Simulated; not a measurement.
`N[SiH2][CH2][GeH3]` + `OB(O)O` → `OB(O)[O][GeH3]` + `C[SiH2]N`  (ligand exchange at a Ge–C bond)

Calculated with an electronic-structure code (gas phase, PBE0-D4/def2-TZVP geometries, no zero-point term in ΔE). CCSD(T)/CBS is the MP2 limit (def2-TZVPP, def2-QZVPP) plus CCSD(T) − MP2 in def2-TZVPP, frozen cores. This one scheme is used for every species. Functionals use def2-TZVPP. For Ge outer-core shells are correlated without core-valence functions, which leaves a few kJ/mol of doubt a bond. Scalar relativity is left out up to krypton. One conformer a species, not always the lowest.

`N[SiH2][CH2][GeH3]`:

Cartesian coordinates in Å:
```
N -1.221 1.473 -0.797
Si -0.800 0.852 0.748
C -0.034 -0.856 0.762
Ge 1.420 -1.058 -0.531
H -0.522 1.842 -1.420
H -2.018 1.125 -1.304
H 0.189 1.794 1.338
H -2.043 0.829 1.568
H -0.789 -1.618 0.544
H 0.359 -1.065 1.763
H 2.358 0.164 -0.470
H 2.248 -2.324 -0.242
H 0.853 -1.159 -1.958
```

`OB(O)O`:

Z-matrix (Å, degrees):
```
B
O 1 1.366
O 1 1.366 2 120.0
O 1 1.366 2 120.0 3 180.0
H 2 0.960 1 112.2 3 -0.0
H 3 0.960 1 112.2 2 180.0
H 4 0.960 1 112.2 2 0.0
```

`OB(O)[O][GeH3]`:

Z-matrix (Å, degrees):
```
Ge
O 1 1.793
H 1 1.534 2 108.9
H 1 1.534 2 108.9 3 122.1
H 1 1.533 2 103.8 3 -118.9
B 2 1.358 1 123.6 3 -61.0
O 6 1.370 2 121.1 1 -180.0
O 6 1.370 2 119.9 1 0.0
H 7 0.959 6 111.6 2 -0.0
H 8 0.959 6 112.5 2 -180.0
```

`C[SiH2]N`:

Z-matrix (Å, degrees):
```
C
Si 1 1.871
H 1 1.093 2 111.2
H 1 1.094 2 110.5 3 119.8
H 1 1.093 2 111.2 3 -120.4
N 2 1.720 1 116.4 3 60.2
H 2 1.489 1 108.4 3 -179.4
H 2 1.489 1 108.4 3 -60.3
H 6 1.007 2 120.7 1 73.7
H 6 1.007 2 120.7 1 -73.5
```

```json
{"species": "`N[SiH2][CH2][GeH3]`", "r2SCAN-D4 energy (Eh)": "-2464.75401"}
{"species": "`OB(O)O`", "r2SCAN-D4 energy (Eh)": "-252.48568"}
{"species": "`OB(O)[O][GeH3]`", "r2SCAN-D4 energy (Eh)": "-2330.69209"}
{"species": "`C[SiH2]N`", "r2SCAN-D4 energy (Eh)": "-386.56190"}
```

Task: Work out ΔE.

Result: ΔE = (-2330.69209) + (-386.56190) − (-2464.75401) − (-252.48568) = -0.01430 Eh = -37.5 kJ/mol. CCSD(T)/CBS gives -33.1 kJ/mol.

Largest T1 diagnostic among the species: 0.012.

The D4 term adds +4.5 kJ/mol with B3LYP and +2.5 kJ/mol with PBE0; it sums over pairs of atoms, weighted by their polarisabilities, and B3LYP, whose exchange is more repulsive, gets the larger term. In def2-TZVPP, CCSD(T) changes the Hartree–Fock value by +19.0 kJ/mol (the triples alone add +1.6 kJ/mol) and MP2 changes it by +20.6 kJ/mol.

B3LYP here is the variant with VWN-RPA as its local correlation; programs differ in this.

Wall-clock times of runs on species here (7 to 13 atoms): PBE0-D4/def2-TZVPP single point (4 runs), 1.1 to 3.4 s each on 2 to 4 threads; r2SCAN-D4/def2-TZVPP single point (4 runs), 1.6 to 5.5 s each on 2 to 4 threads; CCSD(T)/def2-QZVPP single point, 11 s on one NVIDIA H100 GPU, with 2 threads; MP2/def2-QZVPP single point (3 runs), 8 to 34 s each on 2 to 4 threads; CCSD(T)/def2-TZVPP single point (4 runs), 3.5 s to 3.9 min each on 2 to 4 threads, plus one NVIDIA H100 GPU for one of the runs; PBE0-D4/def2-TZVP vibrational analysis (2 runs), 58 to 96 s each on 2 to 4 threads. They ran on AMD EPYC 7R13 or Arm Neoverse V2 (where recorded). Some hosts and some GPUs were shared, and the program was a development build.
